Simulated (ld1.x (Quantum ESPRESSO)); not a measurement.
silicon: ultrasoft pseudisation with LDA (PZ), non-relativistic reference atom.

```
Element                 : silicon
Generator               : ld1.x (Quantum ESPRESSO) 7.5
Type                    : ultrasoft
Functional              : LDA (PZ)
Relativity              : non-relativistic
Frozen core             : [Ne]
Valence charge          : 4
Reference configuration : 3s2 3p1 (charge +1)
Partial waves           : 3s (bound): rcut 1.10, rcutus 1.25 bohr; 3s channel at 2.4 Ry: rcut 1.10, rcutus 1.25 bohr; 3p (bound): rcut 1.40, rcutus 1.65 bohr; 3p channel at 0.5 Ry: rcut 1.40, rcutus 1.65 bohr
Local potential         : all-electron potential smoothed inside 1.20 bohr (lloc = -1)
Core correction         : a·sin(br)/r model core, default radius (core density twice the valence density)
Augmentation charge     : built from norm-conserving waves at rcut, not smoothed further
```

All-electron outer shells of the reference configuration (LDA (PZ), non-relativistic, ld1.x):

```tsv
shell	level (eV)	outermost node (bohr)	outermost maximum (bohr)
3s	-19.06	0.72	1.73
3p	-11.76	0.71	2.01
```

Problem. Does the generator finish with these settings?

Solution. No. ld1.x (Quantum ESPRESSO) 7.5 stopped with "run_pseudo: Errors in PS-KS equation": the pseudo-atom solver did not find the valence states with the expected number of nodes, which is the usual sign of a ghost state. Before that it printed "Warning: n=1, l=0 expected 0 nodes, found 1".

Time and hardware: the run behind this lasted 0.3 s of wall time on one thread (processor not recorded).
